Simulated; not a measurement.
Values are calculated unless marked as measured or tabulated.
Species: Md VI. Configuration: [Xe] 4f14 5d10 5f11 6s1 6p6 (not the ground configuration).

Code: a radial shooting solver on a logarithmic mesh with Libxc functionals. Model: scalar-relativistic Kohn-Sham, BLYP, spin-polarised, spherical densities, finite nucleus; open shells are filled with parallel spins first (spin-orbit coupling, left out, can overturn this in heavy ions); Fermi nuclear charge, rms radius 5.89 fm (estimated from 0.836 A^(1/3) + 0.57 fm).

Energy parts (eV):
part                       energy
total                  -968787.61
kinetic                1190347.07
electron-nucleus      -2493349.07
Hartree                 349448.47
exchange-correlation    -15234.08

Orbitals (lengths in bohr, moments of r in powers of bohr; <r^-3> diverges for s and p1/2):
orbital  occ.  eigenvalue (eV)      <r>  <r^-3>       <r^4>      <r^2>
1s up       1        -146288.8  0.01181       -   1.170e-07  0.0001987
1s down     1        -146288.7  0.01181       -   1.170e-07  0.0001987
2s up       1        -28440.00  0.04950       -  0.00001524   0.002930
2s down     1        -28439.92  0.04950       -  0.00001524   0.002930
2p up       3        -22767.69  0.04750   71470  0.00001546   0.002774
2p down     3        -22767.61  0.04750   71470  0.00001546   0.002774
3s up       1        -7437.006   0.1281       -   0.0005362    0.01883
3s down     1        -7436.451   0.1281       -   0.0005361    0.01882
3p up       3        -5895.133   0.1346   17990   0.0006936    0.02105
3p down     3        -5894.544   0.1346   18000   0.0006935    0.02105
3d up       5        -4745.128   0.1231    1817   0.0005439    0.01770
3d down     5        -4744.648   0.1231    1817   0.0005438    0.01770
4s up       1        -2041.058   0.2748       -     0.01035    0.08519
4s down     1        -2040.653   0.2748       -     0.01034    0.08520
4p up       3        -1539.364   0.3003    4969     0.01517     0.1023
4p down     3        -1539.005   0.3003    4968     0.01517     0.1023
4d up       5        -1101.213   0.3102   465.6     0.01860     0.1106
4d down     5        -1100.811   0.3102   465.6     0.01858     0.1105
4f up       7        -661.0129   0.2995   107.7     0.01866     0.1040
4f down     7        -660.4367   0.2994   107.7     0.01863     0.1040
5s up       1        -522.2527   0.5558       -      0.1661     0.3453
5s down     1        -520.6325   0.5553       -      0.1654     0.3446
5p up       3        -360.6909   0.6312    1297      0.2833     0.4471
5p down     3        -358.6736   0.6303    1303      0.2817     0.4458
5d up       5        -209.5836   0.7256   102.9      0.5309     0.5971
5d down     5        -207.2170   0.7244   103.5      0.5284     0.5953
6s up       1        -125.1984    1.185       -       3.444      1.564
6s down     0        -122.7280    1.191       -       3.527      1.580
6p up       3         -84.5160    1.445   233.5       7.779      2.329
6p down     3         -82.6833    1.459   226.3       8.113      2.375
5f up       7         -70.7341   0.9751   14.03       2.270      1.123
5f down     4         -68.2105   0.9805   14.01       2.374      1.139

The highest occupied level is 5f down at -68.211 eV. The configuration is held as typed, so some empty levels lie below it. Summed over all electrons, <r^2> = 41.14 bohr^2, which gives a Langevin (diamagnetic) susceptibility term of -32.6 x 10^-6 cm^3/mol. The density falls to 0.001 e/bohr^3 at r = 3.04 bohr. The electron density at the nucleus is 1.496e+07 e/bohr^3 (large components only). The spin density at the nucleus is 4006 e/bohr^3 (1s 11, 2s 1, 3s -18, 4s 18, 5s -58, 6s 4052).

Time and hardware: the calculation behind this took 0.27 s of wall time on one thread (processor not recorded).
